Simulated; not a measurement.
All-electron atom: Lr LXXI in [Ar] 3d10 4s2 4p3. Calculated with a radial shooting solver on a logarithmic mesh with Libxc functionals: scalar-relativistic Kohn-Sham, SCAN, spin-polarised, spherical densities, finite nucleus; open shells are filled with parallel spins first (spin-orbit coupling, left out, can overturn this in heavy ions); meta-GGA in the generalised Kohn-Sham scheme; Fermi nuclear charge, rms radius 5.95 fm (estimated from 0.836 A^(1/3) + 0.57 fm).

Normalised radial functions P(r) = r R(r), r in bohr:

```
   r/bohr * 3d down (the largest magnitude, 3.03, reaches the edge; | marks zero)
 0.001787 *
 0.002015 *
 0.002254 *
 0.002541 *
 0.002865 *
 0.003205 *
 0.003613 *
 0.004074 *
 0.004593 *
 0.005138 *
 0.005793 *
 0.006531 *
 0.007306 |*
 0.008237 |*
 0.009287 |*
  0.01047 |*
  0.01171 | *
  0.01321 | *
  0.01489 |  *
  0.01665 |   *
  0.01878 |     *
  0.02117 |      *
  0.02387 |        *
   0.0267 |           *
   0.0301 |              *
  0.03394 |                  *
  0.03796 |                     *
   0.0428 |                          *
  0.04826 |                               *
  0.05441 |                                     *
  0.06086 |                                          *
  0.06862 |                                              *
  0.07737 |                                                  *
  0.08654 |                                                     *
  0.09758 |                                                      *
     0.11 |                                                     *
    0.124 |                                                  *
   0.1387 |                                             *
   0.1564 |                                      *
   0.1764 |                              *
   0.1973 |                       *
   0.2224 |                *
   0.2508 |          *
   0.2828 |     *
   0.3163 |   *
   0.3566 | *
   0.4021 |*
   0.4497 *
   0.5071 *
   0.5717 *
   0.6446 *
    0.721 *
   0.8129 *
```

3d down: eigenvalue -9387.9 eV, 0 radial nodes, <r> = 0.117 bohr, 90 % of the charge inside 0.179 bohr.

The run behind this took 0.24 s on one thread (processor not recorded).
